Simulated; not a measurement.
Cf5+, configuration [Rn] 5f7 (the NIST ground configuration).

Calculated with a radial shooting solver on a logarithmic mesh with Libxc functionals: scalar-relativistic Kohn-Sham, BLYP, spin-polarised, spherical densities, point nucleus; open shells are filled with parallel spins first (spin-orbit coupling, left out, can overturn this in heavy ions).

Energy parts (hartree):
part                       energy
total                 -32942.1911
kinetic                40018.2393
electron-nucleus      -84346.6804
Hartree                11915.7179
exchange-correlation    -529.4680

Orbitals (lengths in bohr, moments of r in powers of bohr; <r^-3> diverges for s and p1/2):
| orbital | occ. | eigenvalue (hartree) | <r^-3> |
|---|---|---|---|
| 1s up | 1 | -4994.704 | - |
| 1s down | 1 | -4994.704 | - |
| 2s up | 1 | -959.1558 | - |
| 2s down | 1 | -959.1546 | - |
| 2p up | 3 | -776.6933 | 62550 |
| 2p down | 3 | -776.6920 | 62550 |
| 3s up | 1 | -248.8105 | - |
| 3s down | 1 | -248.7718 | - |
| 3p up | 3 | -198.9676 | 15560 |
| 3p down | 3 | -198.9266 | 15560 |
| 3d up | 5 | -160.2318 | 1622 |
| 3d down | 5 | -160.1993 | 1623 |
| 4s up | 1 | -67.46516 | - |
| 4s down | 1 | -67.44025 | - |
| 4p up | 3 | -51.24533 | 4233 |
| 4p down | 3 | -51.22469 | 4231 |
| 4d up | 5 | -36.50275 | 407.3 |
| 4d down | 5 | -36.47961 | 407.2 |
| 4f up | 7 | -21.41188 | 93.42 |
| 4f down | 7 | -21.37486 | 93.41 |
| 5s up | 1 | -17.29388 | - |
| 5s down | 1 | -17.17506 | - |
| 5p up | 3 | -12.13307 | 1076 |
| 5p down | 3 | -11.98187 | 1087 |
| 5d up | 5 | -7.12330 | 87.36 |
| 5d down | 5 | -6.94963 | 88.23 |
| 5f up | 7 | -2.49350 | 11.67 |
| 5f down | 0 | -2.32527 | 11.46 |
| 6s up | 1 | -4.33127 | - |
| 6s down | 1 | -4.18879 | - |
| 6p up | 3 | -2.98915 | 203.7 |
| 6p down | 3 | -2.88755 | 193.0 |

The highest occupied level is 5f up at -67.851 eV. Spin moment in Bohr magnetons: 7. Summed over all electrons, <r^2> = 42.21 bohr^2, which gives a Langevin (diamagnetic) susceptibility term of -33.4 x 10^-6 cm^3/mol.

The run behind this took 0.33 s on one thread (processor not recorded).
